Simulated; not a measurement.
Consider the formal exchange of groups at a Te–Al bond: `C[CH2][AlH][TeH]` + `C#CF` → `FC#C[TeH]` + `C[CH2][AlH2]`.

Computed with an electronic-structure code on PBE0-D4/def2-TZVP structures; ΔE is electronic, products minus reactants. CCSD(T)/CBS adds triple-zeta CCSD(T) − MP2 to the extrapolated MP2 energy (def2 sets, frozen cores). This one scheme is used for every species. Functionals use def2-TZVPP. Elements past krypton have def2 core potentials. For Te outer-core shells are correlated without core-valence functions, which leaves a few kJ/mol of doubt a bond. Each species was taken in one conformer, which may not be the lowest.

`C[CH2][AlH][TeH]`:

```xyz
11

C     0.159    0.763   -1.106
C     0.343    0.839    0.406
Al   -0.114   -0.744    1.462
Te   -0.986   -2.858    0.373
H    -0.880    0.557   -1.375
H     0.442    1.697   -1.599
H     0.765   -0.033   -1.546
H     1.384    1.086    0.654
H    -0.243    1.669    0.823
H     0.028   -0.808    3.040
H    -0.897   -2.168   -1.132
```

`C#CF`:

Cartesian coordinates in Å:
```
C 0.552 -0.112 -0.320
C -0.464 0.095 0.269
F -1.546 0.315 0.896
H 1.457 -0.297 -0.845
```

`FC#C[TeH]`:

Cartesian coordinates in Å:
```
F 1.861 -1.812 -0.151
C 0.974 -0.904 -0.210
C 0.133 -0.049 -0.251
Te -1.244 1.409 -0.488
H -1.724 1.357 1.100
```

`C[CH2][AlH2]`:

Cartesian coordinates in Å:
```
C 0.222 -1.299 0.204
C 0.417 0.198 0.444
Al -0.652 1.418 -0.653
H 0.855 -1.908 0.856
H 0.458 -1.576 -0.827
H -0.813 -1.605 0.381
H 1.471 0.474 0.302
H 0.219 0.446 1.495
H -0.513 2.991 -0.452
H -1.664 0.861 -1.749
```

| level | ΔE (eV) |
| --- | --- |
| PBE0-D4 | 1.70 |
| ωB97M-V | 1.64 |
| r2SCAN | 1.69 |
| SCS-MP2/def2-TZVPP | 1.59 |
| CCSD/def2-TZVPP | 1.63 |
| SCS-MP2/def2-QZVPP | 1.62 |
| HF/CBS(def2) | 1.63 |
| CCSD/CBS(def2) | 1.69 |

Q: What does CCSD(T)/CBS give? (Best estimate.)

A: Computed: +1.69 eV. The listed levels differ from it by 0.01, -0.05, 0.00, -0.10, -0.06, -0.07, -0.06, 0.00 eV.

Largest T1 diagnostic among the species: 0.013.

From PBE to PBE0 (25 % exact exchange), in def2-TZVPP and without D4, ΔE moves by +0.05 eV. The D4 term adds +0.04 eV with B3LYP and +0.03 eV with PBE0; it sums over pairs of atoms, weighted by their polarisabilities, and B3LYP, whose exchange is more repulsive, gets the larger term.

B3LYP here is the variant with VWN-RPA as its local correlation; programs differ in this.

CCSD(T)/CBS has its own doubt, a few kJ/mol and more with outer-core shells, so smaller differences from it don't rank the levels.

Wall-clock times of runs on species here (4 to 11 atoms): PBE0-D4/def2-TZVPP single point (4 runs), 1.5 to 6.5 s each on 2 to 4 threads; B97M-V/def2-TZVPP single point (3 runs), 4.7 to 12 s each on 2 threads; MP2/def2-QZVPP single point (3 runs), 11 to 19 s each on 2 to 4 threads; CCSD(T)/def2-QZVPP single point, 16 s on one NVIDIA H100 GPU, with 2 threads; CCSD(T)/def2-TZVPP single point (4 runs), 9.1 s to 2.8 min each on 2 to 4 threads; PBE0-D4/def2-TZVP vibrational analysis (3 runs), 20 to 65 s each on 2 threads. They ran on various AMD EPYC and Arm Neoverse processors (where recorded). Some hosts and some GPUs were shared, and the program was a development build.
